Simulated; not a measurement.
Species: Es3+. Configuration: [Rn] 5f10.

Calculated with a radial shooting solver on a logarithmic mesh with Libxc functionals: scalar-relativistic Kohn-Sham, PBE, spin-polarised, spherical densities, point nucleus; open shells are filled with parallel spins first (spin-orbit coupling, left out, can overturn this in heavy ions).

Energy parts (hartree):
total: -33829.4433
kinetic: 41331.1905
electron-nucleus: -86966.8796
Hartree: 12345.9190
exchange-correlation: -539.6732

Orbitals (lengths in bohr, moments of r in powers of bohr):
orbital  occ.  eigenvalue (hartree)      <r>
1s up       1             -5123.085  0.01216
1s down     1             -5123.085  0.01216
2s up       1             -986.7085  0.05104
2s down     1             -986.7079  0.05104
2p up       3             -794.9328  0.04873
2p down     3             -794.9321  0.04873
3s up       1             -255.6394   0.1320
3s down     1             -255.6187   0.1320
3p up       3             -203.3689   0.1382
3p down     3             -203.3468   0.1382
3d up       5             -163.4944   0.1262
3d down     5             -163.4770   0.1262
4s up       1             -68.63525   0.2837
4s down     1             -68.62212   0.2837
4p up       3             -51.63788   0.3093
4p down     3             -51.62716   0.3093
4d up       5             -36.45110   0.3197
4d down     5             -36.43903   0.3197
4f up       7             -20.99801   0.3101
4f down     7             -20.97839   0.3100
5s up       1             -16.57282   0.5775
5s down     1             -16.51080   0.5767
5p up       3             -11.15607   0.6551
5p down     3             -11.07652   0.6540
5d up       5              -5.98734   0.7569
5d down     5              -5.89506   0.7559
5f up       7              -1.28384    1.084
5f down     3              -1.19501    1.101
6s up       1              -3.23834    1.257
6s down     1              -3.15873    1.265
6p up       3              -1.94532    1.565
6p down     3              -1.88938    1.582
6d up       0              -0.87313    2.310
6d down     0              -0.84806    2.354
7s up       0              -0.89805    2.945
7s down     0              -0.88347    2.975
7p up       0              -0.62974    3.696
7p down     0              -0.62004    3.736

The highest occupied level is 5f down at -32.518 eV. Summed over all electrons, <r^2> = 48.63 bohr^2, which gives a Langevin (diamagnetic) susceptibility term of -38.5 x 10^-6 cm^3/mol. Spin moment in Bohr magnetons: 4.

Time and hardware: the run behind this took 0.54 s (wall time) on one thread (processor not recorded).
